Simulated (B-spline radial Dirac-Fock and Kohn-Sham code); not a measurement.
## Scattering functions of Sg

System: neutral seaborgium in the configuration 1s2 2s2 2p6 3s2 3p6 3d10 4s2 4p6 4d10 4f14 5s2 5p6 5d10 5f14 6s2 6p6 6d4 7s1 7p1 (not the ground configuration).

Model: Dirac-Fock densities. Program: a radial B-spline solver. f₀ is the Fourier transform of the spherical electron density, S the Waller-Hartree incoherent function, and s = sin θ/λ.

```csv
s (Å⁻¹),f₀,S
0,106.000,0.000
0.04,104.872,1.447
0.06,103.633,2.807
0.07,102.903,3.531
0.09,101.293,5.002
0.11,99.543,6.462
0.14,96.755,8.589
0.17,93.857,10.629
0.21,89.931,13.236
0.26,85.057,16.319
0.33,78.505,20.285
0.41,71.634,24.432
0.51,64.169,29.187
0.64,56.272,34.698
0.79,49.207,40.367
0.99,42.172,47.000
1.23,35.965,53.814
1.54,29.820,61.052
1.92,23.783,67.426
2.39,18.348,73.165
2.99,14.443,79.188
3.73,11.922,85.077
```

f₀ starts at the number of electrons, 106, and has fallen to half at s ≈ 0.71 Å⁻¹. The sum of ⟨r²⟩ over the electrons is 102.1 bohr². It fixes the forward electron scattering factor, f_e(0) = (a₀/3)Σ⟨r²⟩ = 18.007 Å.

Values without a named source are computed, but for edge energies of neutral atoms, which are taken from tables.
